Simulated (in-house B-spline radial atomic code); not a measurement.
The outermost shell (largest non-relativistic mean radius) with and without relativity; Dirac values are averaged over j. Computed with a B-spline radial code for spherical atoms: non-relativistic Hartree-Fock and Dirac-Hartree-Fock, averages of the configuration (point nuclei without relativity, finite nuclei with it).

For ions that NIST doesn't list, the configuration is carried over from the isoelectronic series.

```json
{"ion": "Ne6+", "configuration": "[He] 2s2", "outermost shell": "2s", "radius non-relativistic (bohr)": "0.71178", "radius Dirac (bohr)": "0.71064", "radius change (%)": "-0.15997", "level non-relativistic (eV)": "-203.833", "level Dirac (eV)": "-204.12", "spin-orbit splitting (eV)": "-"}
{"ion": "Ni6+", "configuration": "[Ar] 3d4", "outermost shell": "3d", "radius non-relativistic (bohr)": "0.75257", "radius Dirac (bohr)": "0.75452", "radius change (%)": "0.25928", "level non-relativistic (eV)": "-133.051", "level Dirac (eV)": "-132.46", "spin-orbit splitting (eV)": "0.34094"}
{"ion": "Ga6+", "configuration": "[Ar] 3d7", "outermost shell": "?", "radius non-relativistic (bohr)": "?", "radius Dirac (bohr)": "?", "radius change (%)": "?", "level non-relativistic (eV)": "?", "level Dirac (eV)": "?", "spin-orbit splitting (eV)": "?"}
{"ion": "Se6+", "configuration": "[Ar] 3d10", "outermost shell": "3d", "radius non-relativistic (bohr)": "0.60966", "radius Dirac (bohr)": "0.61137", "radius change (%)": "0.27987", "level non-relativistic (eV)": "-158.434", "level Dirac (eV)": "-157.49", "spin-orbit splitting (eV)": "0.97921"}
{"ion": "Pd6+", "configuration": "[Kr] 4d4", "outermost shell": "4d", "radius non-relativistic (bohr)": "1.1588", "radius Dirac (bohr)": "1.1652", "radius change (%)": "0.55137", "level non-relativistic (eV)": "-101.526", "level Dirac (eV)": "-100.58", "spin-orbit splitting (eV)": "0.70423"}
{"ion": "Cd6+", "configuration": "[Kr] 4d6", "outermost shell": "4d", "radius non-relativistic (bohr)": "1.0739", "radius Dirac (bohr)": "1.0795", "radius change (%)": "0.5191", "level non-relativistic (eV)": "-109.820", "level Dirac (eV)": "-108.77", "spin-orbit splitting (eV)": "0.94878"}
{"ion": "Ba6+", "configuration": "[Kr] 4d10 5s2 5p2", "outermost shell": "?", "radius non-relativistic (bohr)": "?", "radius Dirac (bohr)": "?", "radius change (%)": "?", "level non-relativistic (eV)": "?", "level Dirac (eV)": "?", "spin-orbit splitting (eV)": "?"}
{"ion": "W6+", "configuration": "[Xe] 4f14", "outermost shell": "5p", "radius non-relativistic (bohr)": "1.2381", "radius Dirac (bohr)": "1.1958", "radius change (%)": "-3.4142", "level non-relativistic (eV)": "-121.061", "level Dirac (eV)": "-125.12", "spin-orbit splitting (eV)": "11.246"}
{"ion": "Pb6+", "configuration": "[Xe] 4f14 5d8", "outermost shell": "5d", "radius non-relativistic (bohr)": "1.1822", "radius Dirac (bohr)": "1.191", "radius change (%)": "0.74949", "level non-relativistic (eV)": "-106.019", "level Dirac (eV)": "-103.9", "spin-orbit splitting (eV)": "3.0966"}
{"ion": "Fr6+", "configuration": "[Xe] 4f14 5d10 6s2 6p1", "outermost shell": "6p", "radius non-relativistic (bohr)": "1.9851", "radius Dirac (bohr)": "1.9119", "radius change (%)": "-3.6864", "level non-relativistic (eV)": "-73.097", "level Dirac (eV)": "-75.404", "spin-orbit splitting (eV)": "6.8151"}
{"ion": "No6+", "configuration": "[Rn] 5f10", "outermost shell": "?", "radius non-relativistic (bohr)": "?", "radius Dirac (bohr)": "?", "radius change (%)": "?", "level non-relativistic (eV)": "?", "level Dirac (eV)": "?", "spin-orbit splitting (eV)": "?"}
{"ion": "Sg6+", "configuration": "[Rn] 5f14", "outermost shell": "6p", "radius non-relativistic (bohr)": "1.4118", "radius Dirac (bohr)": "1.3022", "radius change (%)": "-7.7593", "level non-relativistic (eV)": "-108.276", "level Dirac (eV)": "-118.87", "spin-orbit splitting (eV)": "29.3"}
{"ion": "Cn6+", "configuration": "[Rn] 5f14 6d5 7s1", "outermost shell": "7s", "radius non-relativistic (bohr)": "2.355", "radius Dirac (bohr)": "1.9531", "radius change (%)": "-17.067", "level non-relativistic (eV)": "-63.489", "level Dirac (eV)": "-77.865", "spin-orbit splitting (eV)": "-"}
```

Problem. Fill in the row of Ga6+.

Solution. outermost shell: 3d; radius non-relativistic (bohr): 0.67328; radius Dirac (bohr): 0.6751; radius change (%): 0.27025; level non-relativistic (eV): -145.913; level Dirac (eV): -145.16; spin-orbit splitting (eV): 0.59649.

Problem. Fill in the row of Ba6+.

Solution. outermost shell: 5p; radius non-relativistic (bohr): 1.7216; radius Dirac (bohr): 1.6992; radius change (%): -1.3067; level non-relativistic (eV): -84.169; level Dirac (eV): -85.014; spin-orbit splitting (eV): 2.8133.

Problem. Fill in the row of No6+.

Solution. outermost shell: 6p; radius non-relativistic (bohr): 1.4751; radius Dirac (bohr): 1.377; radius change (%): -6.649; level non-relativistic (eV): -103.663; level Dirac (eV): -111.81; spin-orbit splitting (eV): 23.224.

Timing: 26 timed runs behind this needed 0.03 to 2.1 s of wall time each (median 0.22 s), on one thread (processor not recorded).
